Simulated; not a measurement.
Reaction (hydrogenolysis of a B–C bond): `N=CB(F)S` + H₂ → `FBS` + `C=N`

Gas-phase electronic energies from the program, PBE0-D4/def2-TZVP geometries. CBS: MP2 limit from def2 TZ/QZ plus the TZ coupled-cluster correction, frozen cores. This one scheme is used for every species. Each species was taken in one conformer, which may not be the lowest.

```tsv
species	HF/def2-TZVPP energy (Eh)
`N=CB(F)S`	-615.89197
H₂	-1.13290
`FBS`	-522.96852
`C=N`	-94.07170
```

Q: Work out ΔE.

A: ΔE = (-522.96852) + (-94.07170) − (-615.89197) − (-1.13290) = -0.01535 Eh = -40.3 kJ/mol. CCSD(T)/CBS gives -14.1 kJ/mol.

Largest T1 diagnostic among the species: 0.014.

In def2-TZVPP, CCSD(T) changes the Hartree–Fock value by +25.1 kJ/mol (the triples alone add +5.7 kJ/mol) and MP2 changes it by +28.6 kJ/mol. The D4 term adds +9.3 kJ/mol with B3LYP and +5.1 kJ/mol with PBE0; it sums over pairs of atoms, weighted by their polarisabilities, and B3LYP, whose exchange is more repulsive, gets the larger term.

B3LYP here is the variant with VWN-RPA as its local correlation; programs differ in this.

Wall times of runs on species here (2 to 8 atoms): PBE0-D4/def2-TZVPP single point (4 runs), 0.05 to 2.6 s each; PBE0-D4/def2-TZVP vibrational analysis (4 runs), 0.15 s to 1.8 min each. They ran on 2 threads of Intel Xeon Platinum 8559C (where recorded). Some hosts were shared, and the program was a development build.
